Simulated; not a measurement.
Reactions of CH10AlBSi2 (`CB[SiH2][SiH2][AlH2]`).

Computed with an electronic-structure code on PBE0-D4/def2-TZVP structures; ΔE is electronic, products minus reactants. CCSD(T)/CBS adds triple-zeta CCSD(T) − MP2 to the extrapolated MP2 energy (def2 sets, frozen cores). This one scheme is used for every species, atoms too. DFT in def2-TZVPP. Open shells (•) are unrestricted, without spin–orbit coupling. Spin–orbit coupling would lower the free atoms: a little for Al, B, C, Si. Bonds to Ga are less sure, by a few kJ/mol each and by 10 to 20 or more in all where they break to atoms, as the def2 sets lack core-valence functions. Scalar relativity is left out up to krypton. One conformer a species, not always the lowest. Close contacts that the SMILES don't draw, and that count in the energies: Al···F 1.96 Å in `[F][AlH][SiH2][SiH2][AlH2]`.

```tsv
reaction	r2SCAN-D4 (kJ/mol)	ωB97M-V (kJ/mol)	CCSD(T)/CBS(def2) (kJ/mol)
`CB[SiH2][SiH2][AlH2]` + H₂ → `[AlH2][SiH2][SiH3]` + `BC`	-17	-27	-25
`CB[SiH2][SiH2][AlH2]` → Al• + B• + C• + 10 H• + 2 Si•	4683	4663	4654
`CB[SiH2][SiH2][AlH2]` + `[SiH3][GaH2]` → `[AlH2][SiH2][SiH2][GaH2]` + `CB[SiH3]`	-1	2	-2
`CB[SiH2][SiH2][AlH2]` + H₂ → `CB[SiH3]` + `[AlH2][SiH3]`	14	1	5
`CB[SiH2][SiH2][AlH2]` + `[F][AlH2]` → `[F][AlH][SiH2][SiH2][AlH2]` + `BC`	-80	-77	-78
`CB[SiH2][SiH2][AlH2]` + NH₃ → `CB[SiH2]N` + `[AlH2][SiH3]`	-6	-17	-13
`CB[SiH2][SiH2][AlH2]` + HCl → `CB[SiH2][SiH2]Cl` + `[AlH3]`	-70	-80	-74
`CB[SiH2][SiH2][AlH2]` → `[AlH2][SiH2]BC[SiH3]`	-2	-8	-6
`CB[SiH2][SiH2][AlH2]` + CH₃SH → `CB[SiH2]SC` + `[AlH2][SiH3]`	-32	-38	-37
`CB[SiH2][SiH2][AlH2]` + `CB[SiH3]` → `CBB(C)[SiH3]` + `[AlH2][SiH2][SiH3]`	-14	-9	-8
```

Largest T1 diagnostic: 0.018, for Al•.

Wall times of runs on species here (2 to 15 atoms): PBE0-D4/def2-TZVPP single point (19 runs), 0.05 to 6 s each; B97M-V/def2-TZVPP single point (16 runs), 0.15 to 16 s each; PBE0-D4/def2-TZVP relaxation (19 runs), 0.15 s to 3.2 min each; PBE0-D4/def2-TZVP vibrational analysis (16 runs), 0.15 s to 5.3 min each. They ran on 2 to 4 threads of various AMD EPYC, Arm Neoverse and Intel Xeon processors (where recorded). Some hosts were shared, and the program was a development build.
